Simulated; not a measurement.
Reactions of `BCBC`.

Computed with an electronic-structure code on PBE0-D4/def2-TZVP structures; ΔE is electronic, products minus reactants. CBS: MP2 limit from def2 TZ/QZ plus the TZ coupled-cluster correction, frozen cores. This one scheme is used for every species. def2 core potentials past Kr. For Ge, Sn outer-core shells are correlated without core-valence functions, which leaves a few kJ/mol of doubt a bond. Scalar relativity is left out up to krypton. One conformer a species, not always the lowest.

Task: Order these by ΔE at CCSD(T)/CBS, lowest first. (Best estimate.)
A. `BCBC` + `C1COC1` → `BCB` + `CC1COC1`
B. `BCBC` + `CCO` → `CBOCC` + `BC`
C. `BCBC` + `O=[C]1[CH2][Al]1[OH]` → `BCB(C)O` + `O=[C]1[CH2][AlH]1`
D. `BCBC` + `[NH2][SnH]([OH])[SH]` → `BCBS` + `[CH3][SnH]([NH2])[OH]`
E. `BCBC` + `O[SiH](O)CCl` → `CBCBO` + `O[SiH2]CCl`
F. `BCBC` + `[OH][SnH3]` → `C[O][SnH3]` + `BCB`
G. `BCBC` + `[F][GeH2][SH]` → `BC[S][GeH2][F]` + `BC`
H. `BCBC` + `CCO` → `CBCCO` + `BC`

Result: B (-133.3 kJ/mol), E (-29.8 kJ/mol), D (-13.7 kJ/mol), C (-1.3 kJ/mol), H (+18.6 kJ/mol), A (+42.9 kJ/mol), G (+76.9 kJ/mol), F (+109.6 kJ/mol).

Largest T1 diagnostic: 0.021, for `O=[C]1[CH2][AlH]1`.

Wall-clock times of runs on species here (6 to 14 atoms): PBE0-D4/def2-TZVP relaxation (21 runs), 5.5 s to 5.3 min each; PBE0-D4/def2-TZVP vibrational analysis (16 runs), 21 s to 5.5 min each. They ran on 2 to 4 threads of various AMD EPYC, Arm Neoverse and Intel Xeon processors (where recorded). Some hosts were shared, so the times are rough. The program was a development build.
